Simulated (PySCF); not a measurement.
Predicted microwave data (PBE0/pcSseg-1 in PySCF (dipole) on a GFN2-xTB geometry, gas phase) for one isomer of C3H11NSi2:

* Rotational constants: A = 3444, B = 1734, C = 1241 MHz
* Dipole components: |μa| = 0.22 D, |μb| = 0.37 D, |μc| = 0.82 D
* Inertial defect: -30.83 u·Å²
* κ: -0.55

Task: Which candidate fits, each taken in the one conformer that was computed?
A. `[CH3:1][Si@H:2]1[CH2:3][NH:4][SiH2:5][CH2:6]1` with C1–Si2–C3–N4 129°, Si2–C3–N4–Si5 -24°, C3–N4–Si5–C6 25°, N4–Si5–C6–Si2 -15°
B. `[H]/[N:1]=[CH:2]\[C@@H:3]([SiH3:4])[CH2:5][SiH3:6]` with N1–C2–C3–Si4 92°, C2–C3–C5–Si6 66°
C. `[NH2:1][Si@@H:2]([SiH3:3])[CH:4]1[CH2:5][CH2:6]1` with H–N1–Si2–Si3 49° and -172°, N1–Si2–C4–C5 -41°
D. `[CH3:1][NH:2][CH:3]1[SiH2:4][CH2:5][SiH2:6]1` with C1–N2–C3–Si4 180°, N2–C3–Si4–C5 127°, C3–Si4–C5–Si6 -8°, Si4–C5–Si6–C3 8°, N2–C3–Si6–C5 -128°

Result: D. It is CNC1[SiH2]C[SiH2]1, an asymmetric top, point group C1. The candidates at the same level (rigid rotor, commonest isotopes):

```
                       SMILES  A (MHz)  B (MHz)  C (MHz)  μa (D)  μb (D)  μc (D)  Δ (u·Å²)  point group           rotor
           C[Si@H]1CN[SiH2]C1     3846     1679     1365    0.66    0.46    0.46    -62.14           C1  asymmetric top
[H]/N=C\[C@@H]([SiH3])C[SiH3]     2962     1340    983.6    0.12    2.37    0.69    -33.89           C1  asymmetric top
        N[Si@@H]([SiH3])C1CC1     3647     1368     1175    0.85    1.03    0.05    -77.87           C1  asymmetric top
           CNC1[SiH2]C[SiH2]1     3444     1734     1241    0.22    0.37    0.82    -30.83           C1  asymmetric top
```

`[H]/N=C\[C@@H]([SiH3])C[SiH3]` has B 23 % too low; `N[Si@@H]([SiH3])C1CC1` has B 21 % too low; `C[Si@H]1CN[SiH2]C1` has A 12 % too high. No structure here is proved a minimum.

Timing: 4 timed runs behind this (PBE0/pcSseg-1 NMR shielding; inputs of 17 atoms) took 23 to 54 s of wall time each, on one thread of Arm Neoverse V1 or Intel Xeon Platinum 8375C (where recorded). Some hosts were shared with other jobs.
